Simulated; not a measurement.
Ion pair family: binding per atom (eV) at several levels, gas phase, relaxed structures. Core potentials for I, Sb in the def2 sets, no spin–orbit coupling. Binding counts from free atoms in the multiplicity of their measured ground term, without zero-point energy. A dash marks a value that wasn't run or was left out as unsound. The structures are stationary points that may keep the symmetry of their start. Correlated methods freeze inner cores and use unrestricted references for open shells.

```
                                                       species    state            geometry  PBE-D4/def2-SVP  PBE-D4/def2-TZVP  r2SCAN-D4/def2-TZVP  PBE0-D4/def2-SVP  MP2/def2-SVP
                         diphenyliodonium hydroxide (C12H11IO)  singlet     PBE-D4/def2-SVP             4.97              4.92                 4.75              4.84          4.62
               1-butyl-3-methylimidazolium bromide (C8H15BrN2)  singlet     PBE-D4/def2-SVP             4.38              4.33                 4.21              4.30          4.07
                  methyldiphenylsulfonium chloride (C13H13ClS)  singlet  r2SCAN-D4/def2-SVP             4.96              4.90                 4.76              4.86          4.62
           N-butylpyridinium hexafluoroantimonate (C9H14F6NSb)  singlet     PBE-D4/def2-SVP             4.46              4.43                 4.30              4.33             –
  1-ethyl-3-methylimidazolium hexafluorophosphate (C6H11F6N2P)  singlet  r2SCAN-D4/def2-SVP             4.45              4.41                 4.29              4.32          4.14
               dimethylphenylsulfonium dicyanamide (C10H11N3S)  singlet     PBE-D4/def2-SVP             4.87              4.83                 4.64              4.73          4.50
         tetramethylammonium hexafluoroantimonate (C4H12F6NSb)  singlet     PBE-D4/def2-SVP             3.90              3.89                 3.80              3.78          3.65
1-ethyl-3-methylimidazolium hexafluoroantimonate (C6H11F6N2Sb)  singlet     PBE-D4/def2-SVP             4.33              4.30                 4.16              4.18          4.02
```

(1) Estimate the column for PBE0-D4/def2-TZVP.

(1) diphenyliodonium hydroxide (C12H11IO) 4.78; 1-butyl-3-methylimidazolium bromide (C8H15BrN2) 4.24; methyldiphenylsulfonium chloride (C13H13ClS) 4.80; N-butylpyridinium hexafluoroantimonate (C9H14F6NSb) 4.30; 1-ethyl-3-methylimidazolium hexafluorophosphate (C6H11F6N2P) 4.29; dimethylphenylsulfonium dicyanamide (C10H11N3S) 4.68; tetramethylammonium hexafluoroantimonate (C4H12F6NSb) 3.77; 1-ethyl-3-methylimidazolium hexafluoroantimonate (C6H11F6N2Sb) 4.15.

Run times: 98 timed runs behind this (inputs of 24 to 31 atoms) needed 3.1 s to 2.7 min of wall time each (median 18 s), on 2 to 4 threads of various AMD EPYC, Arm Neoverse and Intel Xeon processors, plus one NVIDIA H100 GPU for 11 of the runs. Of these: PBE-D4/def2-SVP single point (22 runs, 24 to 31 atoms), 3.1 to 42 s each on 2 to 4 threads, plus one NVIDIA H100 GPU for one of the runs; r2SCAN-D4/def2-SVP relaxation (2 runs, 26 to 28 atoms), 64 s to 2.5 min each on 4 threads. Launch command of the longest: `dft run in.yaml --threads 2 --pin off --events-out ev --progress --plain --max-ram 32768MiB --backend cuda --devices 0, --max-vram 18GiB`. The times give a sense of scale, and aren't a controlled comparison. The hosts and some GPUs were shared, so the times are rough. The program was a development build.
